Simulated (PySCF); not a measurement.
# Removing an electron from (Me)2Al-S-SiH3

Compound: (Me)2Al-S-SiH3, C₂H₉AlSSi.
Geometry (PBE0-D3(BJ)/def2-SVP, Å), atoms numbered from 1 in this order:
```
atom  x, y, z in Å
Al1   -0.202    0.294    0.688
C2    -0.751    0.994    2.423
C3     0.961    1.206   -0.590
S4    -1.018   -1.691    0.176
Si5   -0.151   -2.033   -1.755
H6    -1.716    1.523    2.330
H7    -0.024    1.716    2.828
H8    -0.896    0.193    3.166
H9     0.546    1.203   -1.612
H10    1.945    0.709   -0.650
H11    1.140    2.254   -0.300
H12   -0.570   -3.397   -2.186
H13    1.342   -1.974   -1.711
H14   -0.628   -1.039   -2.764
```

Level: CAM-B3LYP/def2-SVPD (PySCF). Frontier orbitals with their largest atomic shares (Löwdin; up to four atoms above 4 %):

```tsv
orbital	ε (eV)	main atoms
HOMO−3	-10.77	S4 45 %, Si5 18 %, C3 11 %, Al1 8 %
HOMO−2	-9.53	C2 32 %, S4 23 %, Al1 17 %, Si5 6 %
HOMO−1	-9.26	S4 36 %, C3 26 %, Al1 14 %, C2 6 %
HOMO	-8.71	?
LUMO	0.21	Al1 55 %, S4 8 %, C2 6 %, C3 6 %
LUMO+1	0.27	Al1 46 %, S4 18 %, C3 10 %, C2 10 %
LUMO+2	0.95	Si5 31 %, S4 26 %, H13 11 %, H14 11 %
```

Problem. What vertical ionisation energy does ΔSCF give, and how far is −ε(HOMO) from it?

Solution. ΔSCF: 9.47 eV (914 kJ/mol; threshold wavelength 131 nm); ⟨S²⟩ of the doublet left behind is 0.755, against 0.75 for a pure doublet. −ε(HOMO) is 8.71 eV, 0.76 eV below it. For the exact functional −ε(HOMO) would equal the first vertical ionisation energy; CAM-B3LYP (range-separated hybrid) falls short of its own ΔSCF value by 8 %.

Problem. On which atoms does the HOMO lie?

Solution. S4 (sulfur bonded to Al and Si) 72 %, Si5 (silicon bonded to S and 3 H) 12 %, Al1 (aluminium bonded to 2 C and S) 8 %, so more than half of it is on one atom. The HOMO−1 lies 0.55 eV lower.

Problem. What kinetic energy would electrons from this vertical process carry with 118.2 nm light (10.49 eV)?

Solution. 10.49 − 9.47 = 1.02 eV.

Problem. With α = 100.1 au, estimate the like-pair dispersion coefficient by London's formula C6 = (3/4)α²I.

Solution. I = 0.3479 Eh, so C6 ≈ 2620 au, a rough estimate.

Problem. How many of the 15 lowest singlet excitations (vertical TDDFT, same level) lie below the ionisation energy?

Solution. All 15; they run from 5.96 to 8.06 eV.

Problem. What total energies stand behind the ΔSCF value?

Solution. E(N) = -1011.44397 Eh and E(N − 1) = -1011.09603 Eh at the same geometry, 0.34794 Eh apart.

Geometry: PBE0-D3(BJ)/def2-SVP, one conformer, isolated molecule.

Cost: the TDDFT CAM-B3LYP/def2-SVPD run behind this (14 atoms in its input) took 6.1 min of wall time on one thread of Intel Xeon at 2.5 GHz, with a peak memory of 1.1 GiB. The host was shared with other jobs, which can slow a run.
